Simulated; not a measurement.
Two structures of CH6AlNO, singlet, reached by relaxing down either side of one saddle point (PBE0-D4/def2-TZVP). Energies are electronic, without zero-point energy. Program: an electronic-structure code. Basis: def2-TZVPP and def2-QZVPP. Cores are frozen in the correlated methods. Extrapolation: Hartree–Fock as exp(−7.88 √X), correlation as X^−2.97. First:

```csv
atom,x (Å),y (Å),z (Å)
Al1,-0.4968,-0.9344,-0.6427
N2,0.4866,0.3999,-0.0439
C3,0.2936,1.1588,1.1721
H4,-1.7547,-1.4280,0.1760
O5,-0.0196,-1.6360,-2.1140
H6,1.2892,0.7128,-0.5687
H7,0.1244,2.2251,0.9786
H8,1.1458,1.0765,1.8576
H9,-0.5845,0.7882,1.7080
H10,-0.4840,-2.3627,-2.5231
```

Second:

Al1  (-1.357, -1.170, -0.783)
N2  (0.213, -0.434, 0.579)
C3  (0.080, 0.997, 0.864)
H4  (0.306, -0.967, 1.436)
O5  (-0.091, -0.881, -1.969)
H6  (1.028, -0.609, -0.004)
H7  (0.031, 1.538, -0.082)
H8  (0.911, 1.393, 1.452)
H9  (-0.852, 1.173, 1.403)
H10  (-0.269, -1.040, -2.897)
(Å)

Q: Which bonds change from the first to the second?

A: CH₆AlNO ([CH3][NH][AlH][OH]) → CH₅N ([CH3][NH2]) + AlHO ([OH][Al]) (still joined by a long Al–N bond); bonds formed: N2–H4; bonds broken: Al1–H4; bonds weakened to dative contacts: Al1–N2.

Q: Give the saddle point's structure and its height above each. (To be estimated.)

A: Computed: 66.12 kcal/mol above the first and 43.28 kcal/mol above the second (CCSD(T) at an estimated basis limit (MP2 extrapolated from triple and quadruple zeta, plus CCSD(T) − MP2 in triple zeta)).
```
10
angstrom
Al -0.8661 -0.9703 -0.7528
N 0.4294 0.0424 0.1700
C 0.1210 1.1377 1.0701
H -0.2746 -1.1465 0.8161
O -0.2488 -1.3423 -2.3050
H 1.4253 -0.0074 -0.0431
H 0.2166 2.1071 0.5735
H 0.7625 1.1394 1.9555
H -0.9216 1.0367 1.3951
H -0.6437 -1.9968 -2.8795
```

The T1 diagnostic stays at or below 0.017. The restricted Hartree–Fock reference is unstable towards an unrestricted one at one or more of these structures. A large double-excitation amplitude points to some diradical character; no triplet was computed.

Labels in which every atom is bracketed show which atoms are joined, not bond orders.

For scale, one of the runs: CCSD(T)/def2-TZVPP, 219 basis functions, launched by `dft run in.yaml --threads 4 --pin off --events-out ev --progress --plain --max-ram 9574MiB`. Time: 92 s of wall clock on 4 CPU threads of an Intel Xeon; the host was shared. Peak host memory: 3.4 GiB.
